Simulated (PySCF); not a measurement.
Related species of one series. Computed, not measured: core-valence-separated Tamm–Dancoff BHandHLYP/aug-pcX-1 (pcseg-1 on H, def2-SVPD on Ge) in PySCF, non-relativistic, gas phase, PBE0-D3(BJ)/def2-SVP geometry. The energies are unshifted. One conformer each. Roots within 0.03 eV on the same or equivalent atoms are summed; «strongest» means within the roots computed.

Problem. Order them by the first intense line (a tenth or more of the edge's strongest) of the carbon K edge, lowest first.
A. `[CH3:1][O:2][B:3]([GeH3:4])[O:5][CH3:6]`
B. `[GeH3:1][c:2]1[cH:3][cH:4][cH:5][cH:6][n:7]1`
C. `[GeH3:1][c:2]1[cH:3][cH:4][cH:5][o:6]1`
D. `[CH3:1][C:2](=[O:3])[GeH3:4]`
E. `[F:1][CH:2]([F:3])[GeH3:4]`
F. `[GeH3:1][CH:2]1[CH2:3][CH2:4]1`

Solution. B (282.79 eV), D (283.10 eV), C (283.44 eV), F (285.75 eV), A (286.73 eV), E (288.81 eV).

```tsv
SMILES	E (eV)	f	core hole on	site	polarised	strongest line (eV)	its f
[GeH3][c]1ccccn1	282.79	0.053	C4	aromatic CH carbon	normal to the local trigonal plane (1s→π*)	283.32	0.074
C[C](=O)[GeH3]	283.10	0.077	C2	carbonyl carbon	normal to the local trigonal plane (1s→π*)	283.10	0.077
[GeH3][c]1ccco1	283.44	0.051	C3	aromatic CH carbon	normal to the local trigonal plane (1s→π*)	284.29	0.066
[GeH3][CH]1CC1	285.75	0.013	C2	sp3 carbon bound to germanium	–	286.59	0.065, sum of 2
CO[B]([GeH3])OC	286.73	0.021	C1	methoxy carbon	–	287.78	0.042
F[CH](F)[GeH3]	288.81	0.065	C2	CHF2 carbon	–	288.81	0.065
```

The range is 6.02 eV. The lines marked π* (up to 283.44 eV) lie below the first intense lines of the neutral species whose SMILES has no multiple bond at carbon (from 285.75 eV).

Problem. Order them by the first intense line (a tenth or more of the edge's strongest) of the oxygen K edge, lowest first.
A. `[GeH3:1][c:2]1[cH:3][cH:4][cH:5][o:6]1`
B. `[CH3:1][O:2][B:3]([GeH3:4])[O:5][CH3:6]`
C. `[CH3:1][C:2](=[O:3])[GeH3:4]`

Solution. C (528.36 eV), B (532.17 eV), A (532.68 eV).

```csv
SMILES,E (eV),f,core hole on,site,polarised,strongest line (eV),its f
C[C](=O)[GeH3],528.36,0.052,O3,carbonyl oxygen,normal to the local trigonal plane (1s→π*),528.36,0.052
CO[B]([GeH3])OC,532.17,0.021,O2,boron-bound oxygen,–,532.44,0.022
[GeH3][c]1ccco1,532.68,0.032,O6,furan-type oxygen,–,532.68,0.032
```

The range is 4.32 eV. The lines marked π* (up to 528.36 eV) lie below the first intense lines of the neutral species whose SMILES has no multiple bond at oxygen (from 532.17 eV).

Run times: 6 timed runs behind this (inputs of 8 to 15 atoms) took 7.4 to 62 s of wall time each (median 23 s), on one thread of Arm Neoverse V1 (where recorded). Some hosts were shared, so the times are rough.
